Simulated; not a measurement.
Task: Species: the astatine ion At45+. Configuration: [Kr] 4d(up 4, down 0) (the NIST ground configuration). Calculated with a radial shooting solver on a logarithmic mesh with Libxc functionals: non-relativistic Kohn-Sham, TPSS, spin-polarised, spherical densities, point nucleus; meta-GGA in the generalised Kohn-Sham scheme; relativity is left out, which matters for an element this heavy. Some entries of the table are withheld. Estimate them.

| orbital | occ. | eigenvalue (eV) | <r^2> (bohr^2) | <1/r> (bohr^-1) |
|---|---|---|---|---|
| 1s down | 1 | -87357.27 | 0.0004232 | 84.46 |
| 1s up | 1 | -87357.25 | 0.0004232 | 84.46 |
| 2s up | 1 | -16641.10 | 0.006534 | 19.96 |
| 2s down | 1 | -16635.26 | 0.006533 | 19.96 |
| 2p up | 3 | -16123.17 | 0.004811 | 19.99 |
| 2p down | 3 | -16118.82 | 0.004810 | 20.00 |
| 3s up | 1 | -5595.687 | 0.03884 | 7.914 |
| 3s down | 1 | -5593.607 | 0.03877 | 7.920 |
| 3p up | 3 | -5354.963 | 0.03552 | 7.865 |
| 3p down | 3 | -5352.488 | 0.03546 | 7.868 |
| 3d up | 5 | (1) | 0.02699 | 7.785 |
| 3d down | 5 | (2) | 0.02698 | 7.784 |
| 4s up | 1 | -2621.728 | 0.1496 | (3) |
| 4s down | 1 | -2608.183 | 0.1500 | (4) |
| 4p up | 3 | -2512.691 | (5) | 3.883 |
| 4p down | 3 | -2498.937 | (6) | 3.873 |
| 4d up | 4 | -2319.099 | 0.1386 | 3.780 |
| 4d down | 0 | -2304.991 | 0.1391 | 3.775 |

Result: 
(1) 3d up eigenvalue (eV): -4914.133
(2) 3d down eigenvalue (eV): -4909.418
(3) 4s up <1/r> (bohr^-1): 3.937
(4) 4s down <1/r> (bohr^-1): 3.926
(5) 4p up <r^2> (bohr^2): 0.1472
(6) 4p down <r^2> (bohr^2): 0.1477

The run behind this needed 0.13 s on one thread (processor not recorded).
